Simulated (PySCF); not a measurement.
**How the electrostatic solvation energy scales with the dielectric constant**

System: H4GeMgO (SMILES [OH][Mg][GeH3]), singlet, geometry from GFN2-xTB (such geometries of metal compounds can be far from the true shape). Level: B3LYP/6-31G* (PySCF). Sums are taken with unrounded values, so a last digit can differ.

IEF-PCM at a fixed geometry gives E(solvent) - E(gas) = -10.23 kcal/mol in water (ε = 78.3553). Other solvents: dimethylsulfoxide (ε = 46.826), dichloromethane (ε = 8.93), n-hexane (ε = 1.8819).

Task: Estimate the other solvents by scaling with f(ε) = (ε - 1)/(2ε + 1) (Onsager, for a dipole).

Result: f = 0.4905 for water; each estimate is -10.23 × f(ε)/0.4905.
| solvent | f(ε) | estimate (kcal/mol) | IEF-PCM run (kcal/mol) |
|---|---|---|---|
| dimethylsulfoxide | 0.4842 | -10.10 | -10.08 |
| dichloromethane | 0.4205 | -8.77 | -8.55 |
| n-hexane | 0.1851 | -3.86 | -3.48 |
The scaling leaves out higher multipoles, the cavity's shape and the solute's polarisation. Cavity and dispersion terms are in neither column.
